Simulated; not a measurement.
Trial structure: FH5O2Si2 (intended: SMILES O[SiH2][Si@H](O)F), positions of Si2 and F5 exchanged.

```xyz
10

O     -2.0457     0.5246     1.0012
Si     1.1860    -1.2692     1.5014
Si     1.0642    -0.0767     0.3153
O      2.0471    -0.4978    -1.0272
F     -1.0635     0.1049    -0.3420
H     -1.7407     1.4303     1.2607
H     -1.1696     1.1457    -1.3755
H     -1.5124    -1.1817    -0.8942
H      1.5134     1.2101     0.8668
H      1.7212    -1.3903    -1.3065
```
Charge 0, spin multiplicity 1.

Question: What does the optimisation end at, by PBE0/def2-TZVP, restricted?

Answer: After 43 energy evaluations the energy has fallen by 17.18 eV and it ends as a complex of H4O2Si2 + FH (closest contact F5···H8 1.7 Å). Against the start: Newly counted as bonds: O1–Si2 (3.73 → 2.04 Å), O1–H8 (2.61 → 0.98 Å), F5–H7 (1.47 → 0.97 Å). The end point (C1): minimum of the loosely bound pieces.

Final geometry:
```xyz
10

O     -1.4832     0.1207     1.2670
Si    -0.3431    -1.4929     0.7493
Si     1.1615    -0.0546    -0.0330
O      2.6184    -0.3044    -0.7626
F     -1.8834     0.3951    -1.3011
H     -1.0130     0.8466     1.6935
H     -1.1121    -0.1833    -1.2185
H     -1.8790     0.4528     0.4311
H      1.0437     1.4332     0.0784
H      2.8901    -1.2132    -0.9041
```

Another start of this set ends 4.82 eV lower at this level (the intended structure, SMILES O[SiH2][Si@H](O)F; C1). Distances between the pieces and their soft modes are only loosely converged. Bonds are judged by distance (1.2 times the sum of covalent radii, 1.32 for bridging hydrogen, 1.5 where pieces are held stiffly; atoms across a flat four-ring of two O, N, S or halogen bridges, and doubly bridged s-block atoms, are not joined).
